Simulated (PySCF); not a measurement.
trimethylarsine cation (C₃H₉As), SMILES C[As](C)C (connectivity only; charge and spin as stated), charge +1, multiplicity 2. Geometry optimised at PBE-D3(BJ)/def2-SVP. The multiplicity is an assumed one; no other spin state was optimised.

Level of theory: PBE-D3(BJ)/def2-SVP in PySCF.

Harmonic wavenumbers (cm⁻¹): 106, 121, 121, 170, 184, 184, 559, 615, 615, 745, 745, 764, 885, 895, 895, 1210, 1210, 1239, 1332, 1350, 1350, 1362, 1362, 1382, 2970, 2970, 2975, 3089, 3089, 3092, 3124, 3125, 3125. Rotational constants (GHz): 5.025, 5.025, 2.953; symmetry number 3.

**Question.** Work out the zero-point energy and the ideal-gas rigid-rotor harmonic-oscillator thermochemistry at 298.15 K and 1 atm.

**Answer.** ZPE = ½ Σ hcν = ½ × 46963 cm⁻¹ = 280.90 kJ/mol. H − E(el) = 303.76 kJ/mol. Entropy in J/(mol K): translation 168.46, rotation 99.10, vibration 80.88, spin 5.76, total 354.20. G − E(el) = 198.16 kJ/mol. Cp = 115.20 J/(mol K). Modes under 150 cm⁻¹ make the vibrational entropy uncertain.
